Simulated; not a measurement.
A CCSD(T) single point on `O=C[SiH](O)S`.

```yaml
crystal:
  periodic: [false, false, false]
  atoms:
    - {symbol: O, position_ang: [-2.014757, 0.263945, -0.289305]}
    - {symbol: C, position_ang: [-0.953504, 0.811890, -0.481952]}
    - {symbol: Si, position_ang: [0.643462, -0.247002, -0.328230]}
    - {symbol: O, position_ang: [0.066961, -1.761160, -0.128827]}
    - {symbol: S, position_ang: [1.815324, 0.499599, 1.279784]}
    - {symbol: H, position_ang: [-0.929874, 1.902820, -0.700237]}
    - {symbol: H, position_ang: [1.529045, -0.131573, -1.508987]}
    - {symbol: H, position_ang: [-0.894502, -1.776498, -0.044292]}
    - {symbol: H, position_ang: [0.826447, 0.391580, 2.185046]}
basis:
  gaussian: {orbitals: def2-TZVPP}
correlation: {method: ccsd_t}
```

```sh
$ dft run in.yaml --threads 4 --pin off --events-out ev --progress --plain --max-ram 10444MiB
```

The program prints (abridged):

```
Functional definition: HF
1397 factors; integrals over basis functions are off by at most 1.2e-3 eV
mean field evaluation 1: about -23847.3474 eV, gradient 4.7e1 eV
mean field evaluation 2: about -23847.6715 eV, gradient 4.8e1 eV
mean field evaluation 4: about -23852.2587 eV, gradient 4.5e0 eV
mean field evaluation 8: about -23852.3588 eV, gradient 5.9e-1 eV
mean field evaluation 16: about -23852.3612 eV, gradient 5.4e-6 eV
mean field -23852.36121026 eV, -876.5581067658 hartree, gradient 5.4e-6 eV, S^2 0.000000; 0 other end points of the search recorded, 0 dependent functions left out
13 core orbitals not correlated: weight in the atoms' cores, before any rotation towards them, 1.000 or more for the frozen orbitals, at most 0.000 for the correlated occupied ones
reference -23852.36121026 eV, -876.5581067658 hartree; 15, 15 occupied and 205, 205 virtual orbitals, 1397 factors
second order -24.99993200 eV of doubles, -0.00000000 eV of singles
cycle   1  -25.16281989 eV  change   -1.6e-1 eV  update   1.2e-1
cycle   2  -25.80903538 eV  change   -6.5e-1 eV  update   3.8e-2
cycle   3  -25.98068018 eV  change   -1.7e-1 eV  update   2.0e-2
cycle   4  -25.96381521 eV  change    1.7e-2 eV  update   5.0e-3
cycle   5  -25.96189156 eV  change    1.9e-3 eV  update   2.3e-3
cycle   6  -25.96313634 eV  change   -1.2e-3 eV  update   7.4e-4
cycle   7  -25.96283240 eV  change    3.0e-4 eV  update   3.0e-4
cycle   8  -25.96273644 eV  change    9.6e-5 eV  update   1.1e-4
cycle   9  -25.96278628 eV  change   -5.0e-5 eV  update   6.6e-5
cycle  10  -25.96276927 eV  change    1.7e-5 eV  update   4.1e-5
cycle  11  -25.96274868 eV  change    2.1e-5 eV  update   2.5e-5
perturbative correction -1.10465280 eV, -0.0405952418 hartree
Total energy: -23879.42861174 eV, -877.5528154234 hartree
```

Run time 59 s (4 threads of an Intel Xeon Platinum 8488C on a shared host); peak host memory 4.1 GiB.

Correlation energy per correlated electron: -0.902 eV. T1 diagnostic: 0.0143.
